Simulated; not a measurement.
Polarisabilities and homonuclear dispersion coefficients (atomic units). Code: a radial shooting solver on a logarithmic mesh with Libxc functionals. Model: scalar-relativistic Kohn-Sham, PBE, spin-polarised, spherical densities, finite nucleus; open shells are filled with parallel spins first (spin-orbit coupling, left out, can overturn this in heavy ions); Fermi nuclear charge, rms radius of each element as measured or else 0.836 A^(1/3) + 0.57 fm. Response by self-consistent Sternheimer equations with the Hartree and adiabatic LDA kernel, the relativistic mass of each level held fixed and spin-orbit coupling left out. For heavy and open-shell atoms this level of theory can miss by tens of per cent. "Uncoupled" leaves out the induced potential. Quadrupole and octupole values are given only where no p, d or f shell is open.

species     configuration  alpha1 (bohr^3)  alpha1, uncoupled  alpha2 (bohr^5)  alpha3 (bohr^7)     C6     C8  recommended alpha1
Ca+              [Ar] 4s1            71.27              88.46             1719            10160  497.6  35250                   -
Ho+         [Xe] 4f11 6s1            64.62              100.2                -                -  523.1      -                   -
Nb+              [Kr] 4d4            28.28              39.27                -                -  182.5      -                   -
Gd       [Xe] 4f7 5d1 6s2            147.2              291.4                -                -   2251      -          158 +/- 20
Ho          [Xe] 4f11 6s2            148.9              291.1                -                -   2170      -          165 +/- 10
Yb+         [Xe] 4f14 6s1            57.60              88.42            815.3             9018  441.8  28170                   -

Recommended values: Schwerdtfeger and Nagle, table of static dipole polarisabilities (2023 update), measured or computed.

Timing: 6 timed runs behind this took 0.63 to 1.9 s of wall time each (median 1.8 s), on one thread (processor not recorded).
